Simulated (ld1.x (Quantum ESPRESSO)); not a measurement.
**PBE PAW dataset for As, scalar-relativistic all-electron reference.**

```
Element                 : arsenic
Generator               : ld1.x (Quantum ESPRESSO) 7.5
Type                    : PAW
Functional              : PBE
Relativity              : scalar-relativistic
Frozen core             : [Ar]
Valence charge          : 15
Reference configuration : 3d10 4s2 4p3
Partial waves           : 4s (bound): rcut 1.15, rcutus 1.25 bohr; 4s channel at -0.15 Ry: rcut 1.15, rcutus 1.25 bohr; 4p (bound): rcut 1.90, rcutus 2.30 bohr; 4p channel at 2 Ry: rcut 1.90, rcutus 2.30 bohr; 3d (bound): rcut 0.60, rcutus 0.65 bohr; 3d channel at -0.8 Ry: rcut 0.60, rcutus 0.65 bohr
Local potential         : all-electron potential smoothed inside 0.50 bohr (lloc = -1)
Core correction         : a·sin(br)/r model core, default radius (ld1.x builds one for every PAW set, though the input has nlcc=.false.)
Augmentation charge     : PSQ, inside the norm-conserving radii
```

All-electron outer shells of the reference configuration (PBE, scalar-relativistic, ld1.x):

```json
{"shell": "3s", "level (eV)": "-190.31", "outermost node (bohr)": "0.25", "outermost maximum (bohr)": "0.52"}
{"shell": "3p", "level (eV)": "-133.68", "outermost node (bohr)": "0.22", "outermost maximum (bohr)": "0.52"}
{"shell": "3d", "level (eV)": "-40.65", "outermost node (bohr)": "–", "outermost maximum (bohr)": "0.47"}
{"shell": "4s", "level (eV)": "-14.49", "outermost node (bohr)": "0.73", "outermost maximum (bohr)": "1.61"}
{"shell": "4p", "level (eV)": "-5.19", "outermost node (bohr)": "0.78", "outermost maximum (bohr)": "2.00"}
```

Task: Does the generator finish with these settings?

Result: No. ld1.x (Quantum ESPRESSO) 7.5 stopped with "run_pseudo: Errors in PS-KS equation": the pseudo-atom solver did not find the valence states with the expected number of nodes, which is the usual sign of a ghost state. Before that it printed "Warning: n=1, l=0 expected 0 nodes, found 1".

The run behind this lasted 0.97 s of wall time on one thread (processor not recorded).
